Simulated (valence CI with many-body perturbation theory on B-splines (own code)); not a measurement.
E1 transitions of Md85+

Computed by configuration interaction combined with many-body perturbation theory (CI+MBPT): six valence electrons over a frozen Dirac-Fock core [Ne], a basis of 9 s, 9 p, 8 d, 6 f, 3 g, 1 h functions for each j, with the one-electron correlation potential Σ1 (screened to all orders), the two-electron term Σ2, the three-electron term Σ3, Breit, model QED; selected single and double excitations, second order for the rest, scaled by the run's own slope (own B-spline code, finite nucleus).

No measured spectrum was set against this ion. As an estimate, large intervals hold to a few tenths of a per cent, small ones and those within an open d or f shell to about a per cent. Among the levels kept, up to 1400 cm⁻¹ of a level comes from second order outside the variational space, and about a tenth of that is noise between levels of different J, which matters for small intervals.

Lines 51 to 100 of 198 in falling wavelength, among levels below 2410.9 eV, chosen from the strongest by gf and those to the six lowest levels. Wavelengths and rates use the calculated energies. Electric multipoles are in the length gauge with retardation, E1 and E2 with the static RPA response of the core. Weak lines are less certain than strong ones. Lines between different terms over intervals too small for the method are left out, as are lines whose strength nearly cancels. The highest levels of a list are the least certain.

Levels are named by their leading jj configuration (3d3/2^4 stands for four electrons in 3d with j = 3/2), which in mixed levels can hold well under half, so a name can repeat and another be missing. Letters in brackets count levels of one name in rising energy.

```csv
λ vac (nm),Upper,Lower,A (s⁻¹),log gf,Branch %
3.682,(3s^2 3p1/2^2 3d3/2 3d5/2) J=2,(3s^2 3p1/2^2 3p3/2 3d5/2) J=1,1.30e+10,-1.88,0.7
3.679,(3s 3p1/2^2 3p3/2^2 3d3/2) J=1 [a],(3s 3p1/2^2 3p3/2^3) J=2,5.53e+10,-1.47,0.8
3.677,(3s^2 3p1/2 3p3/2^2 3d3/2) J=2 [a],(3s^2 3p1/2 3p3/2^3) J=1,8.16e+09,-2.08,8.1
3.676,(3s^2 3p1/2^2 3p3/2 3d3/2) J=1,(3s^2 3p1/2^2 3p3/2^2) J=0,1.40e+10,-2.07,29.4
3.665,(3s 3p1/2^2 3p3/2^2 3d3/2) J=2 [c],(3s^2 3p1/2 3p3/2^2 3d3/2) J=3 [b],1.85e+10,-1.73,0.0
3.660,(3s^2 3p1/2^2 3d3/2 3d5/2) J=3,(3s^2 3p1/2^2 3p3/2 3d5/2) J=3,8.25e+09,-1.94,0.5
3.652,(3s^2 3p1/2 3p3/2^2 3d3/2) J=0,(3s^2 3p1/2 3p3/2^3) J=1,3.80e+10,-2.12,49.5
3.651,(3s 3p1/2^2 3p3/2^2 3d3/2) J=1 [b],(3s^2 3p1/2 3p3/2^2 3d3/2) J=0,3.60e+10,-1.67,0.3
3.635,(3s 3p1/2^2 3p3/2^2 3d3/2) J=3 [b],(3s^2 3p1/2 3p3/2^2 3d3/2) J=4,1.24e+11,-0.76,0.9
3.625,(3s 3p1/2^2 3p3/2^2 3d3/2) J=1 [b],(3s^2 3p1/2 3p3/2^2 3d3/2) J=2 [a],4.00e+10,-1.63,0.4
3.583,(3s^2 3p1/2^2 3d3/2 3d5/2) J=1,(3s^2 3p1/2^2 3p3/2 3d5/2) J=1,7.18e+09,-2.38,0.4
3.581,(3s 3p1/2^2 3p3/2^2 3d3/2) J=3 [a],(3s 3p1/2^2 3p3/2^3) J=2,2.59e+10,-1.46,0.3
3.578,(3s^2 3p1/2 3p3/2 3d3/2^2) J=1,(3s^2 3p1/2 3p3/2^2 3d3/2) J=1 [b],2.86e+10,-1.78,0.6
3.573,(3s^2 3p1/2 3p3/2 3d3/2^2) J=2,(3s^2 3p1/2 3p3/2^2 3d3/2) J=2 [a],6.29e+09,-2.22,0.1
3.570,(3s 3p1/2^2 3p3/2^2 3d3/2) J=0,(3s^2 3p1/2 3p3/2^2 3d3/2) J=1 [b],2.07e+11,-1.40,1.6
3.509,(3s^2 3p1/2^2 3p3/2 3d3/2) J=2,(3s^2 3p1/2^2 3p3/2^2) J=2,2.13e+10,-1.71,100.0
3.500,(3s 3p1/2^2 3p3/2^2 3d3/2) J=1 [c],(3s^2 3p1/2 3p3/2^2 3d3/2) J=2 [b],1.38e+10,-2.12,0.0
3.497,(3s 3p1/2^2 3p3/2^2 3d3/2) J=1 [b],(3s^2 3p1/2 3p3/2^2 3d3/2) J=1 [a],1.76e+10,-2.01,0.2
3.494,(3s^2 3p1/2^2 3d3/2 3d5/2) J=2,(3s^2 3p1/2^2 3p3/2 3d5/2) J=3,1.56e+10,-1.85,0.9
3.492,(3s^2 3p1/2^2 3d3/2^2) J=2,(3s^2 3p1/2^2 3p3/2 3d3/2) J=1,2.07e+10,-1.72,32.7
3.486,(3s^2 3p1/2^2 3d3/2^2) J=2,(3s^2 3p1/2^2 3p3/2 3d3/2) J=3,1.78e+10,-1.79,28.1
3.483,(3s^2 3p1/2 3p3/2 3d3/2^2) J=1,(3s^2 3p1/2 3p3/2^2 3d3/2) J=0,5.82e+09,-2.50,0.1
3.452,(3s 3p1/2^2 3p3/2^2 3d3/2) J=2 [b],(3s^2 3p1/2 3p3/2^2 3d3/2) J=1 [b],1.04e+10,-2.03,0.1
3.443,(3s^2 3p1/2^2 3d3/2 3d5/2) J=4,(3s^2 3p1/2^2 3p3/2 3d5/2) J=3,8.96e+09,-1.84,0.5
3.442,(3s 3p1/2^2 3p3/2^2 3d3/2) J=2 [c],(3s^2 3p1/2 3p3/2^2 3d3/2) J=2 [b],8.39e+09,-2.13,0.0
3.439,(3s 3p1/2^2 3p3/2^2 3d3/2) J=2 [b],(3s^2 3p1/2 3p3/2^2 3d3/2) J=3 [a],1.95e+10,-1.76,0.1
3.407,(3s^2 3p1/2^2 3d3/2 3d5/2) J=3,(3s^2 3p1/2^2 3p3/2 3d5/2) J=2,1.54e+10,-1.73,0.9
3.397,(3s^2 3p1/2 3p3/2 3d3/2^2) J=3,(3s^2 3p1/2 3p3/2^2 3d3/2) J=4,7.13e+09,-2.06,0.0
3.390,(3s^2 3p1/2 3p3/2 3d3/2^2) J=4,(3s^2 3p1/2 3p3/2^2 3d3/2) J=4,1.13e+10,-1.76,0.1
3.383,(3s^2 3p1/2^2 3p3/2 3d3/2) J=3,(3s^2 3p1/2^2 3p3/2^2) J=2,8.38e+09,-2.00,100.0
3.377,(3s^2 3p1/2^2 3p3/2 3d3/2) J=1,(3s^2 3p1/2^2 3p3/2^2) J=2,3.36e+10,-1.76,70.6
3.376,(3s^2 3p1/2 3p3/2^2 3d3/2) J=2 [b],(3s^2 3p1/2 3p3/2^3) J=2,1.19e+10,-1.99,0.4
3.361,(3s^2 3p1/2^2 3d3/2^2) J=2,(3s^2 3p1/2^2 3p3/2 3d3/2) J=2,2.49e+10,-1.68,39.3
3.312,(3s^2 3p1/2 3p3/2 3d3/2^2) J=4,(3s^2 3p1/2 3p3/2^2 3d3/2) J=3 [a],8.54e+09,-1.90,0.1
3.293,(3s^2 3p1/2 3p3/2 3d3/2^2) J=2,(3s 3p1/2^2 3p3/2^3) J=2,2.97e+09,-2.62,0.1
3.281,(3s^2 3p1/2^2 3d3/2 3d5/2) J=3,(3s^2 3p1/2^2 3p3/2 3d5/2) J=4,1.17e+10,-1.88,0.7
3.228,(3s^2 3p1/2 3p3/2 3d3/2^2) J=3,(3s^2 3p1/2 3p3/2^2 3d3/2) J=2 [a],1.03e+10,-1.95,0.0
3.221,(3s 3p1/2^2 3p3/2^2 3d3/2) J=1 [c],(3s^2 3p1/2 3p3/2^2 3d3/2) J=1 [b],1.58e+10,-2.13,0.0
3.185,(3s^2 3p1/2 3p3/2^2 3d3/2) J=3 [b],(3s^2 3p1/2 3p3/2^3) J=2,4.24e+09,-2.35,0.0
3.184,(3s^2 3p1/2^2 3d3/2 3d5/2) J=1,(3s^2 3p1/2^2 3p3/2 3d5/2) J=2,2.73e+10,-1.91,1.5
3.182,(3s 3p1/2^2 3p3/2^2 3d3/2) J=3 [b],(3s 3p1/2^2 3p3/2^3) J=2,3.18e+09,-2.47,0.0
3.160,(3s 3p1/2^2 3p3/2^2 3d3/2) J=2 [c],(3s^2 3p1/2 3p3/2^2 3d3/2) J=3 [a],3.79e+10,-1.55,0.1
3.145,(3s^2 3p1/2^2 3d3/2^2) J=0,(3s^2 3p1/2^2 3p3/2 3d3/2) J=1,8.79e+10,-1.88,100.0
3.125,(3s 3p1/2^2 3p3/2^2 3d3/2) J=1 [c],(3s^2 3p1/2 3p3/2^2 3d3/2) J=2 [a],2.88e+10,-1.90,0.1
3.106,(3s^2 3p1/2^2 3d3/2 3d5/2) J=4,(3s^2 3p1/2^2 3p3/2 3d5/2) J=4,3.69e+10,-1.32,2.1
3.096,(3s 3p1/2^2 3p3/2^2 3d3/2) J=2 [b],(3s 3p1/2^2 3p3/2^3) J=2,6.55e+09,-2.33,0.0
3.078,(3s 3p1/2^2 3p3/2^2 3d3/2) J=2 [c],(3s^2 3p1/2 3p3/2^2 3d3/2) J=2 [a],6.69e+09,-2.32,0.0
3.057,(3s^2 3p1/2 3p3/2^2 3d3/2) J=2 [c],(3s^2 3p1/2 3p3/2^3) J=2,6.19e+09,-2.36,0.0
2.893,(3s^2 3p1/2 3p3/2^2 3d3/2) J=1 [c],(3s^2 3p1/2 3p3/2^3) J=1,2.02e+10,-2.12,0.0
2.832,(3s^2 3p1/2 3p3/2^2 3d3/2) J=1 [d],(3s^2 3p1/2 3p3/2^3) J=2,1.01e+10,-2.44,0.0
```

The calculation behind this took 7.6 min of wall time on one thread of Intel Xeon at 2.3 GHz. The host was shared with other jobs, which can slow a run.
